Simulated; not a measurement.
Program: an electronic-structure code. Geometries: PBE0-D4/def2-TZVP. ΔE: electronic, gas phase. CCSD(T)/CBS is the MP2 limit (def2-TZVPP, def2-QZVPP) plus CCSD(T) − MP2 in def2-TZVPP, frozen cores. Functionals use def2-TZVPP. For Se outer-core shells are correlated without core-valence functions, which leaves a few kJ/mol of doubt a bond. Scalar relativity is left out up to krypton. Each species was taken in one conformer, which may not be the lowest.

Reaction (ligand exchange at a B–Se bond): `B[Se]C(C)O` + `NCS` → `BNCS` + `CC(O)[SeH]`

`B[Se]C(C)O`:

Cartesian coordinates in Å:
```
B 0.029 -2.247 -1.013
Se 0.124 -1.388 0.664
C 0.189 0.530 0.094
C -0.770 1.346 0.916
O 1.467 1.056 0.262
H 0.001 -1.596 -2.014
H -0.001 -3.438 -1.021
H -0.107 0.495 -0.959
H -0.504 1.301 1.974
H -1.791 0.985 0.793
H -0.721 2.390 0.595
H 2.083 0.566 -0.290
```

`NCS`:

Z-matrix (Å, degrees):
```
C
S 1 1.811
N 1 1.444 2 112.7
H 1 1.097 2 107.3 3 -128.3
H 1 1.092 2 104.7 3 117.9
H 2 1.342 1 96.7 3 83.9
H 3 1.012 1 111.0 2 -65.0
H 3 1.014 1 110.4 2 175.5
```

`BNCS`:

Z-matrix (Å, degrees):
```
C
N 1 1.434
S 1 1.820 2 115.2
H 1 1.090 2 108.4 3 -117.6
H 1 1.091 2 111.6 3 123.5
B 2 1.387 1 126.2 3 112.2
H 2 1.009 1 114.0 3 -65.4
H 3 1.342 1 96.8 2 80.7
H 6 1.198 2 118.6 1 1.0
H 6 1.195 2 118.8 1 -179.5
```

`CC(O)[SeH]`:

Cartesian coordinates in Å:
```
C 0.101 -0.987 0.161
C -0.100 0.362 -0.490
O 1.014 1.204 -0.325
Se -1.681 1.294 0.185
H -0.770 -1.627 0.016
H 0.970 -1.491 -0.280
H 0.280 -0.873 1.232
H -0.340 0.236 -1.555
H 1.804 0.696 -0.538
H -1.277 1.186 1.594
```

```json
{"species": "`B[Se]C(C)O`", "B2PLYP energy (Eh)": "-2581.59558"}
{"species": "`NCS`", "B2PLYP energy (Eh)": "-493.88733"}
{"species": "`BNCS`", "B2PLYP energy (Eh)": "-519.35379"}
{"species": "`CC(O)[SeH]`", "B2PLYP energy (Eh)": "-2556.14825"}
```

(1) Work out ΔE.

Largest T1 diagnostic among the species: 0.013.

Results:

(1) ΔE = (-519.35379) + (-2556.14825) − (-2581.59558) − (-493.88733) = -0.01913 Eh = -12.0 kcal/mol. CCSD(T)/CBS gives -10.7 kcal/mol.

In def2-TZVPP, CCSD(T) changes the Hartree–Fock value by +2.1 kcal/mol (the triples alone add +0.6 kcal/mol) and MP2 changes it by +2.6 kcal/mol.

Wall-clock times of runs on species here (8 to 12 atoms): PBE0-D4/def2-TZVPP single point (4 runs), 1.8 to 4.1 s each on 2 to 4 threads; MP2/def2-QZVPP single point (4 runs), 11 to 34 s each on 2 to 4 threads; PBE0-D4/def2-TZVP relaxation (4 runs), 16 s to 4 min each on 2 to 4 threads; CCSD(T)/def2-TZVPP single point (4 runs), 24 s to 5.7 min each on 2 to 4 threads; PBE0-D4/def2-TZVP vibrational analysis (2 runs), 53 s to 2.9 min each on 2 threads. They ran on various Arm Neoverse and Intel Xeon processors. The hosts were shared with other jobs. The program was a development build.
